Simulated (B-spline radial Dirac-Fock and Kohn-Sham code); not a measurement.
## Elastic scattering of 1.18 keV electrons by atomic curium

Calculated with a B-spline atomic structure program, using relativistic (Dirac) partial waves in the static field of the Dirac-Fock atom with Furness-McCarthy exchange, without polarisation or absorption potentials.

The run's input, task.json:

```json
{"items": [{
  "Z": 96,
  "q": 0,
  "cfg": [[1, 0, 2], [2, 0, 2], [2, 1, 6], [3, 0, 2], [3, 1, 6], [3, 2, 10], [4, 0, 2], [4, 1, 6], [4, 2, 10], [4, 3, 14], [5, 0, 2], [5, 1, 6], [5, 2, 10], [5, 3, 7], [6, 0, 2], [6, 1, 6], [6, 2, 1], [7, 0, 2]],
  "A": 247,
  "rrms": 5.8153,
  "do": "elastic",
  "energies": [[1180.0, 0]],
  "theta": [0, 0.5, 1, 2, 4, 8, 12, 16, 24, 32, 45, 60, 75, 90, 105, 120, 135, 150, 165, 180]
}]}
```

Launch: `python xray2_run.py task.json out`

```
θ (°)  dσ/dΩ (a₀²/sr)  Sherman function
    0             359             0.000
  0.5             353             0.000
    1             336             0.000
    2             279             0.000
    4             150             0.000
    8            36.9             0.000
   12            12.0            -0.003
   16            5.03            -0.009
   24            1.65            -0.012
   32           0.816             0.032
   45           0.407             0.067
   60           0.109            -0.223
   75           0.176             0.016
   90           0.154             0.238
  105         0.00472            -0.951
  120           0.237            -0.167
  135           0.236            -0.085
  150          0.0159            -0.363
  165           0.580            -0.019
  180            1.15             0.000
```

The total elastic cross section is 13.0 a₀², the first transport cross section 2.47 a₀² and the second, weighted with (3/2) sin²θ, 2.53 a₀². The mean deflection is ⟨1 − cos θ⟩ = 0.190, and 7.9 % of the collisions scatter beyond 90°.

On this grid of angles the cross section has minima near 60°, 105°, 150°, from interference among the few low partial waves with large phase shifts.
